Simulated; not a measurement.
Someone proposes this structure and relaxes it. C3H11Si2, drawn as CC[SiH][SiH2]C.

```xyz
16

C     -1.2539     0.4407    -0.3509
Si    -0.4034    -1.0070     0.4790
Si     1.7589    -1.0006    -0.0748
C      2.5234     0.6210     0.4436
C     -2.7365     0.4695    -0.0059
H     -1.1282     0.3496    -1.4503
H     -0.7739     1.3826    -0.0113
H     -1.0189    -2.2637     0.0279
H      1.8893    -1.1581    -1.5307
H      2.4446    -2.1086     0.6062
H      2.4150     0.7468     1.5404
H      3.5996     0.6244     0.1748
H      2.0094     1.4549    -0.0771
H     -2.8763     0.5740     1.0913
H     -3.2329    -0.4613    -0.3545
H     -3.2164     1.3358    -0.5079
```
Charge 0, spin multiplicity 2.

Where does a relaxation with PBE-D3(BJ)/def2-TZVP, unrestricted as run take it?

After 14 energy evaluations the energy has fallen by 4.65 kcal/mol and the intended bonds are there. The end point (C1): minimum.

Final geometry:
Distances (Å): C1–Si2 1.902, C1–C5 1.534, C1–H6 1.105, C1–H7 1.102, Si2–Si3 2.338, Si2–H8 1.505, Si3–C4 1.890, Si3–H9 1.505, Si3–H10 1.499, C4–H11 1.099, C4–H12 1.099, C4–H13 1.099, C5–H14 1.100, C5–H15 1.100, C5–H16 1.101; angles (°): Si2–C1–C5 114.1, Si2–C1–H6 107.2, Si2–C1–H7 108.2, C5–C1–H6 110.3, C5–C1–H7 110.7, H6–C1–H7 106.0, C1–Si2–Si3 115.3, C1–Si2–H8 109.8, Si3–Si2–H8 113.3, Si2–Si3–C4 110.7, Si2–Si3–H9 111.5, Si2–Si3–H10 108.3, C4–Si3–H9 108.9, C4–Si3–H10 110.3, H9–Si3–H10 107.0, Si3–C4–H11 110.7, Si3–C4–H12 110.7, Si3–C4–H13 110.7, H11–C4–H12 108.4, H11–C4–H13 108.1, H12–C4–H13 108.1, C1–C5–H14 111.4, C1–C5–H15 111.3, C1–C5–H16 111.4, H14–C5–H15 107.3, H14–C5–H16 107.7, H15–C5–H16 107.6.

Another start of this set ends 7.29 kcal/mol lower at this level (C[SiH]C[SiH2]C; C1). At the end point <S²> = 0.75. Bonds are judged by distance (1.2 times the sum of covalent radii, 1.32 for bridging hydrogen, 1.5 where pieces are held stiffly; atoms across a flat four-ring of two O, N, S or halogen bridges, and doubly bridged s-block atoms, are not joined).
